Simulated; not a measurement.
Stepwise reaction of `[CH3][Ta]([CH3])(=[O])[F]` with ammonia, as a gas-phase model of exchange steps in deposition or etching. ΔE in kJ/mol; ΔG adds harmonic PBE0-D4 terms to CCSD(T)/CBS, at 1 bar.

Computed with an electronic-structure code on PBE0-D4/def2-TZVP structures; ΔE is electronic, products minus reactants. CCSD(T)/CBS is the MP2 limit (def2-TZVPP, def2-QZVPP) plus CCSD(T) − MP2 in def2-TZVPP, frozen cores. This one scheme is used for every species. Functionals use def2-TZVPP. B3LYP here is the variant with VWN-RPA as its local correlation; programs differ in this. Elements past krypton have def2 core potentials. For Ta outer-core shells are correlated without core-valence functions, which leaves a few kJ/mol of doubt a bond. One conformer a species, not always the lowest.

```
step                                                               reaction  PBE-D4  B3LYP-D4  ωB97M-V  CCSD(T)/CBS  ΔG(400 K)
   1  `[CH3][Ta]([CH3])(=[O])[F]` + NH₃ → `[CH3][Ta]([NH2])(=[O])[F]` + CH₄  -117.2    -123.0   -119.6       -119.3     -106.7
   2  `[CH3][Ta]([NH2])(=[O])[F]` + NH₃ → `[NH2][Ta]([NH2])(=[O])[F]` + CH₄  -101.4    -107.2   -103.0       -101.3      -94.9
```

By hand: ΔE of the 2 steps together at CCSD(T)/CBS.

(-119.3) + (-101.3) = -220.6 kJ/mol, or -110.3 kJ/mol a step.

In ΔE each step is higher than the one before. All are downhill at CCSD(T)/CBS. ΔG lies between -106.7 and -94.9 kJ/mol a step. PBE-D4 differs from CCSD(T)/CBS by -0.1 to 2.1 kJ/mol a step. Isolated molecules leave out the surface, adducts and barriers. Largest T1 diagnostic: 0.020.

Wall times of runs on species here (4 to 11 atoms): PBE-D4/def2-TZVPP single point (5 runs), 0.3 to 2.5 s each; B97M-V/def2-TZVPP single point (5 runs), 1 to 11 s each; PBE0-D4/def2-TZVP relaxation (5 runs), 0.85 to 23 s each; CCSD(T)/def2-TZVPP single point (5 runs), 0.55 s to 5.1 min each. They ran on 2 to 4 threads of AMD EPYC 7R13 or Arm Neoverse V2 (where recorded). Some hosts were shared, so the times are rough. The program was a development build.
